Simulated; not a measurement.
All-electron atom: Am IV in [Rn] 5f6 (the NIST ground configuration). Method: scalar-relativistic Kohn-Sham, LDA (Slater exchange, Perdew-Zunger correlation), spin-polarised, spherical densities, finite nucleus; open shells are filled with parallel spins first (spin-orbit coupling, left out, can overturn this in heavy ions); Fermi nuclear charge, rms radius 5.9048 fm; computed with a radial shooting solver on a logarithmic mesh with Libxc functionals.

Normalised radial functions P(r) = r R(r), r in bohr:

```
   r/bohr * 5d up (the largest magnitude, 1.27, reaches the edge; | marks zero)
 0.002644                             *
 0.003555                             *
 0.004779                             *
 0.006374                             *
  0.00857                             *
  0.01143                             *
  0.01537                             |*
  0.02066                             | *
  0.02756                             |  *
  0.03705                             |    *
  0.04941                             |       *
  0.06644                             |         *
  0.08932                             |          *
   0.1191                             |      *
   0.1602                          *  |
   0.2136                *            |
   0.2872              *              |
   0.3862                          *  |
    0.515                             |              *
   0.6925                             |                          *
   0.9236                             |                       *
    1.242                             |            *
    1.669                             |    *
    2.227                             |*
    2.994                             *
    3.993                             *
    5.368                             *
```

5d up: eigenvalue -140.64 eV, 2 radial nodes at r = 0.149, 0.405 bohr, <r> = 0.823 bohr, 90 % of the charge inside 1.20 bohr.

Cost: the run behind this took 0.27 s on one thread (processor not recorded).
